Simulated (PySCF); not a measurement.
The PySCF input:
```python
from pyscf import gto, scf, dft

mol = gto.M(
    atom='''
C     2.871523    0.086918    0.068617
C     1.408866    0.036830    0.030838
C     0.689369    0.647648   -1.027598
C    -0.676733    0.604017   -1.062177
C    -1.408104   -0.053014   -0.040548
C    -2.871028   -0.097426   -0.074922
C    -0.689275   -0.649630    1.026409
C     0.676829   -0.606053    1.060956
H     3.303848    0.153766   -0.929200
H     3.186069    0.999309    0.593531
H     3.295939   -0.745172    0.628673
H     1.237812    1.147000   -1.812300
H    -1.215563    1.068645   -1.874374
H    -3.265170   -0.974995    0.436485
H    -3.269421    0.770427    0.468260
H    -3.259758   -0.023033   -1.089575
H    -1.237906   -1.144985    1.813509
H     1.215471   -1.066701    1.875541
''',
    basis='sto-3g',
    charge=1,
    spin=1,
    verbose=3,
)

mf = dft.UKS(mol)
mf.xc = 'b3lyp5'
mf.kernel()
```

Q: What does this run give for the Mulliken (on the basis functions themselves) charges in atom order, <S^2>, HOMO energy, number of basis functions?

A: 
| Quantity | Value |
|---|---|
| Mulliken (on the basis functions themselves) charges in atom order | C1 -0.24, C2 0.11, C3 -0.04, C4 -0.04, C5 0.11, C6 -0.24, C7 -0.04, C8 -0.04, H9 0.13, H10 0.15, H11 0.13, H12 0.14, H13 0.14, H14 0.13, H15 0.15, H16 0.13, H17 0.14, H18 0.14 |
| <S^2> | 0.759 |
| HOMO energy | -11.45 eV |
| number of basis functions | 50 |

These values belong to the state on which the SCF converged, which isn't shown to be the lowest.
